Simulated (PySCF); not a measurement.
C₅H₆N₂S.
SMILES: `c1nsc(C2CC2)n1`

Method: PySCF, TDDFT PBE0/def2-SVPD, vertical, gas phase, core orbitals frozen in the response. The structure is a single GFN2-xTB conformer in the gas phase; no vibrational or solvent corrections. Torsions of this conformer, `[cH:1]1[n:2][s:3][c:4]([CH:5]2[CH2:6][CH2:7]2)[n:8]1`: S3–C4–C5–C6 -35°.

Computed states:

| state | E (eV) | f |
| --- | --- | --- |
| S1 | 5.22 | 0.0013 |
| S2 | 5.47 | 0.116 |
| S3 | 5.85 | 0.0009 |
| S4 | 5.98 | 0.0017 |
| S5 | 6.34 | 0.095 |
| S6 | 6.79 | 0.020 |

Broadening: Gaussians 0.5 eV wide at half height, area fixed by f = 4.319×10⁻⁹ ∫ε dν̃. The width is an assumption, not a result. The curve ends short of the highest state used, and states not computed would add to its high-energy end.

Problem. Give the broadened spectrum and its maxima.

Solution. 
λ (nm), ε (L mol⁻¹ cm⁻¹) and a bar:
```
    200.1       4213 ####################
    201.9       3474 #################
    203.7       2745 #############
    205.5       2134 ##########
    207.3       1714 ########
    209.1       1525 #######
    210.9       1582 ########
    212.7       1878 #########
    214.5       2386 ###########
    216.3       3060 ###############
    218.1       3832 ##################
    219.9       4620 ######################
    221.7       5334 #########################
    223.5       5891 ############################
    225.3       6228 ##############################
    227.1       6311 ##############################
    228.9       6141 #############################
    230.6       5775 ###########################
    232.4       5219 #########################
    234.2       4553 ######################
    236.0       3841 ##################
    237.8       3139 ###############
    239.6       2488 ############
    241.4       1917 #########
    243.2       1438 #######
    245.0       1051 #####
    246.8        750 ####
    248.6        524 ##
    250.4        358 ##
    252.2        240 #
    254.0        158 #
    255.8        102 
    257.6         65 
    259.4         41 
    261.2         25 
    263.0         16 
    264.7         10 
    266.5          6 
    268.3          4 
    270.1          2 
    271.9          1 
    273.7          1 
    275.5          0 
    277.3          0
```

Maxima: 227 nm (5.47 eV), ε about 6300, made up of S2 (99%) (ε in L mol⁻¹ cm⁻¹; maxima over ε = 5, shares over 10%). At its high-energy end, 6.20 eV, the curve is still rising (ε about 4300, from S5).

Problem. What would ε be at 5.47 eV, the highest of these maxima, with half the width (0.25 eV)?

Solution. About 12500 L mol⁻¹ cm⁻¹ against 6320, a factor of about 1.98; a lone state at its own centre would give exactly 2.

Problem. Coming from long wavelengths, where does ε first pass 100 L mol⁻¹ cm⁻¹?

Solution. At about 256 nm (4.85 eV), 0.38 eV below S1.

Problem. On this curve, what absorbance would a 10⁻⁴ mol/L sample give at 248 nm over a 1 cm path?

Solution. 248 nm is 4.999 eV, where ε is about 590 L mol⁻¹ cm⁻¹, so A = ε c l ≈ 0.059 (Beer–Lambert, with the gas-phase spectrum and the assumed width).

Time: 36 s of wall time (grids of density and orbitals included); peak memory 0.87 GiB. Hardware: one thread of an Arm Neoverse V2, no GPU, shared host with 96 logical CPUs at a one-minute load of 28.
